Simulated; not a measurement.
Values are calculated unless marked as measured or tabulated.
All-electron atom: neutral moscovium in [Rn] 5f14 6d10 7s2 7p3 (a chosen configuration; the ground configuration is not known). Level of theory: scalar-relativistic Kohn-Sham, PBE, spin-polarised, spherical densities, point nucleus; open shells are filled with parallel spins first (spin-orbit coupling, left out, can overturn this in heavy ions); hard spherical wall at 15 bohr (a radial shooting solver on a logarithmic mesh with Libxc functionals).

Radial electron density D(r) = 4 pi r^2 rho(r):

r (bohr)  D(r) (e/bohr)  spin D(r)
0.001942          139.7  -0.000269
0.002279          152.9  -0.000227
0.002696          165.6  -0.000138
0.003189          176.1  0.0000218
0.003743          183.2   0.000268
0.004427          186.8   0.000666
0.005237          185.7    0.00126
0.006195          180.1    0.00212
0.00727           171.6    0.00326
0.0086            161.5    0.00484
0.01017           153.6    0.00684
0.01203           151.9    0.00920
0.01412           159.1     0.0116
0.01671           177.0     0.0137
0.01976           202.4     0.0147
0.02338           227.6     0.0138
0.02743           242.3     0.0104
0.03245           240.8    0.00449
0.03839           222.7   -0.00188
0.04505           201.4   -0.00501
0.05329           191.8   -0.00164
0.06304           205.2    0.00868
0.07458           231.3     0.0195
0.08751           243.6     0.0209
0.1035            225.7    0.00977
0.1225            188.6   -0.00165
0.1449            167.4    0.00583
0.17              176.6     0.0279
0.2011            191.2     0.0355
0.2379            174.1     0.0118
0.2792            129.5   -0.00181
0.3302            89.53     0.0346
0.3906            79.10     0.0756
0.4621            82.48     0.0410
0.5423            76.64    -0.0165
0.6415            59.39     0.0290
0.7589            42.34      0.165
0.8977            31.33      0.195
1.053             24.49     0.0491
1.246             18.39     -0.101
1.474             12.89     0.0141
1.744             8.479      0.428
2.046             5.459      0.894
2.421             3.368       1.20
2.864             2.067       1.20
3.36              1.276      0.979
3.975            0.7203      0.644
4.702            0.3600      0.345
5.563            0.1535      0.152
6.528           0.05701     0.0568
7.722           0.01590     0.0159
9.134          0.003267    0.00327
10.81         0.0004655   0.000465

D(r) has 5 maxima, at r = 0.00465, 0.0295, 0.0868, 0.204, 0.466 bohr, and minima at 0.0115, 0.0529, 0.148, 0.384 bohr, inside which lie 1.76, 10.45, 30.30, 62.80 electrons.

Time and hardware: the run behind this took 0.46 s on one thread (processor not recorded).
